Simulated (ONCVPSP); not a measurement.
**PBE ONCV dataset for Rn (Z = 86), scalar-relativistic all-electron reference.**

Rn, optimised norm-conserving Vanderbilt (ONCV), made with ONCVPSP 4.0.1 (PBE, scalar-relativistic). Core [Kr] 4d10 4f14, reference 5s2 5p6 5d10 6s2 6p3 (charge +3). Waves: 5s+6s: rc 1.10 bohr, ncon 4, nbas 7, qcut 13.1 1/bohr, 2 projectors; 5p+6p: rc 1.25 bohr, ncon 3, nbas 7, qcut 12.8 1/bohr, 2 projectors; 5d: rc 1.50 bohr, ncon 4, nbas 9, qcut 12.1 1/bohr, 2 projectors, debl 0.7 Ha. Local part: polynomial inside 0.95 bohr (lpopt 3, dvloc0 0 Ha). Core correction: Teter function fitted to the true core (icmod 2), fcfact 0.6.

All-electron outer shells of the reference configuration (PBE, scalar-relativistic, ld1.x):

| shell | level (eV) | outermost node (bohr) | outermost maximum (bohr) |
| --- | --- | --- | --- |
| 4d | -550.90 | 0.18 | 0.36 |
| 4f | -248.23 | – | 0.32 |
| 5s | -233.02 | 0.42 | 0.72 |
| 5p | -159.10 | 0.45 | 0.81 |
| 5d | -77.37 | 0.48 | 0.94 |
| 6s | -50.95 | 0.90 | 1.62 |
| 6p | -34.58 | 1.03 | 1.93 |

Does this generation succeed?

No. ONCVPSP 4.0.1 stopped with "ERROR pspot: first pseudo wave function has node, program will stop": the optimised pseudo-wave of the first projector has a node, so the radial equation cannot be inverted for a potential. It happened in the s channel.

The ONCVPSP run behind this lasted 0.21 s of wall time on one thread (processor not recorded).
